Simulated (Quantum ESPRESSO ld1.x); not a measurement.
Results of a calculation; reference values are marked as such.
All-electron atom: At+ in [Hg] 6p4 (the NIST ground configuration). Code: ld1.x of Quantum ESPRESSO 7.5. Model: Dirac Kohn-Sham, revPBE, spin-unpolarised, spherical densities, point nucleus; open shells are shared between the two j in proportion to 2j + 1.

Unscreened Slater integrals over Kohn-Sham orbitals (cm^-1). Large and small components are both included.

\begin{tabular}{lr}
integral & value \\ \hline
F0(6p3/2,6p3/2) & 77217 \\
F2(6p3/2,6p3/2) & 41862 \\
F0(6p3/2,6p1/2) & 81637 \\
G2(6p3/2,6p1/2) & 42634 \\
F0(6p3/2,6s1/2) & 86684 \\
G1(6p3/2,6s1/2) & 50649 \\
F0(6p3/2,5d5/2) & 95669 \\
F2(6p3/2,5d5/2) & 29144 \\
G1(6p3/2,5d5/2) & 9684.2 \\
G3(6p3/2,5d5/2) & 8646.0 \\
F0(6p1/2,6p1/2) & 87215 \\
F0(6p1/2,6s1/2) & 93821 \\
G1(6p1/2,6s1/2) & 62797 \\
F0(6p1/2,5d5/2) & 106370 \\
G3(6p1/2,5d5/2) & 13385 \\
F0(6s1/2,6s1/2) & 102650 \\
F0(6s1/2,5d5/2) & 121390 \\
G2(6s1/2,5d5/2) & 24366 \\
F0(5d5/2,5d5/2) & 173950 \\
F2(5d5/2,5d5/2) & 91563 \\
F4(5d5/2,5d5/2) & 61596 \\
\end{tabular}

The run behind this took 1.5 s of wall time on one thread of Intel Xeon at 2.6 GHz. The host was shared with other jobs.
